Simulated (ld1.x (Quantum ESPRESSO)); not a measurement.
# Building the RRKJ potential for Nb (Z = 41) (PBE, fully relativistic).

Nb, norm-conserving RRKJ (Kleinman–Bylander form), made with ld1.x (Quantum ESPRESSO) 7.5 (PBE, fully relativistic). Core [Kr], reference 4d4 5s1 5p0. Waves: 5s (bound): rc 3.35 bohr; 5p (bound, empty): rc 4.20 bohr; 4d (bound): rc 2.55 bohr; 4f channel at 0.45 Ry: rc 3.25 bohr. Local part: all-electron potential smoothed inside 2.90 bohr (lloc = -1). Core correction: none.

Open shells are filled in proportion to 2j + 1 (rel_dist='average').

All-electron outer shells of the reference configuration (PBE, scalar-relativistic, ld1.x):

| shell | level (eV) | outermost node (bohr) | outermost maximum (bohr) |
| --- | --- | --- | --- |
| 4s | -58.39 | 0.53 | 1.04 |
| 4p | -34.52 | 0.54 | 1.12 |
| 5s | -3.98 | 1.41 | 3.08 |
| 4d | -3.04 | 0.55 | 1.49 |
| 5p | -1.11 | 1.63 | 4.26 |

(1) Is a potential produced?

Answers

(1) No. ld1.x (Quantum ESPRESSO) 7.5 stopped with "compute_phi: phi has nodes before r_c": the RRKJ expansion in Bessel functions gave a pseudo-wave with a node inside its radius. Before that it printed "This function has    1 nodes for 0 < r <    3.358".

The calculation behind this lasted 0.13 s of wall time on one thread (processor not recorded).
